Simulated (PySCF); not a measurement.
Compound: C₅H₆ClO₂ (doublet state).
Cartesian coordinates in Å at the GFN2-xTB level; atoms count from 1:
```xyz
14
C5H6ClO2 angstrom
C      2.4733    0.4024   -0.4016
C      1.4880   -0.1961    0.3243
Cl     1.9132   -1.1635    1.7072
C      0.1268   -0.1162    0.0803
C     -1.0076   -0.7381    0.8370
O     -2.1148   -0.5277   -0.0202
C     -1.7885    0.5608   -0.8251
O     -0.3858    0.5937   -0.9634
H      2.2073    0.9985   -1.2532
H      3.5071    0.2895   -0.1422
H     -0.8896   -1.8125    1.0003
H     -1.1583   -0.2464    1.8131
H     -2.1192    1.5150   -0.3700
H     -2.2526    0.4400   -1.8088
```

The hyperfine couplings belong to this conformer and change with its torsions.

The species is `C=C(Cl)[C]1COCO1` [radical].

Method used: UKS B3LYP, pcH-1 on C Cl H O, non-relativistic, mean-field spin-orbit, GIAO in PySCF 2.14.0. One conformer (not necessarily the lowest) at the GFN2-xTB geometry, without solvent, vibrations or thermal averaging. The geometry wasn't refined by DFT: couplings that depend on bond lengths, twists or pyramidal angles can differ widely from those at the functional's own minimum. Stability of the SCF solution: not tested. ⟨S²⟩ is 0.774 where a pure state has 0.75.

Principal values of hyperfine tensors in MHz (contact, dipolar and spin–orbit terms together), for some of the nuclei:

```csv
atom,isotope,A1,A2,A3
H12,1H,64.23,65.55,73.68
C4,13C,4.68,6.59,158.82
C2,13C,-79.66,-42.43,-37.42
C1,13C,1.53,3.17,143.86
H11,1H,44.05,44.40,52.81
H10,1H,-63.07,-39.42,-15.96
H9,1H,-56.75,-38.43,-16.08
O8,17O,-58.83,6.26,8.50
```

Task: Give the isotropic coupling of each nucleus in MHz and in mT (g = 2.0027), and the anisotropic part.

Result: a_iso is a third of the trace, T = A − a_iso, and a(mT) = a(MHz)/(g × 13.996). The tensors hold a spin–orbit part: the run splits a_iso into a_FC + a_SO, and T includes its anisotropic share.

| atom | a_iso (MHz) | a_FC | a_SO | a_iso (mT) | T1 | T2 | T3 |
| --- | --- | --- | --- | --- | --- | --- | --- |
| H12 | 67.82 | 67.82 | 0.00 | 2.420 | -3.59 | -2.27 | 5.86 |
| C4 | 56.70 | 56.72 | -0.02 | 2.023 | -52.02 | -50.11 | 102.12 |
| C2 | -53.17 | -53.10 | -0.07 | -1.897 | -26.49 | 10.74 | 15.75 |
| C1 | 49.52 | 49.58 | -0.06 | 1.767 | -47.99 | -46.35 | 94.34 |
| H11 | 47.09 | 47.09 | 0.00 | 1.680 | -3.04 | -2.68 | 5.72 |
| H10 | -39.48 | -39.49 | 0.01 | -1.409 | -23.59 | 0.07 | 23.52 |
| H9 | -37.09 | -37.10 | 0.01 | -1.323 | -19.66 | -1.35 | 21.01 |
| O8 | -14.69 | -14.74 | 0.05 | -0.524 | -44.14 | 20.95 | 23.19 |

Task: What spin density at the nucleus of C2 lies behind its contact coupling (g_N = 1.40482)?

Result: a_FC = 800.24 MHz bohr³ × g_N × ρ(0)/(2S). With a_FC = -53.10 MHz and 2S = 1, ρ(0) = -0.04723 bohr⁻³.

Task: C5 (13C, g_N = 1.40482) isn't in the table. Its spin density at the nucleus is -0.01879 bohr⁻³. What is its contact coupling?

Result: By the same relation, a_FC = -21.1 MHz. Its full tensor has the principal values -22.13, -20.77, -20.45 MHz.

Task: Which nucleus of the table has the largest anisotropic coupling, and what is its form?

Result: C4: -52.0, -50.1, 102.1 MHz, axial, in the ratio −1:−1:+2, the form that spin in one p orbital centred on that nucleus gives.

Task: What first-order splitting does C4 cause when the field lies along A1, A2 or A3 of its tensor (g taken as isotropic, no quadrupole term)?

Result: 2 lines (I = 1/2), spaced by |A_i|/(g × 13.996): 0.17, 0.24, 5.67 mT along the axes of A1, A2 and A3.

Hardware: an Arm Neoverse N1 with one thread, on a shared host. Cost: 2.0 min of wall time (grids of density and orbitals included), 1.0 GiB resident at most.
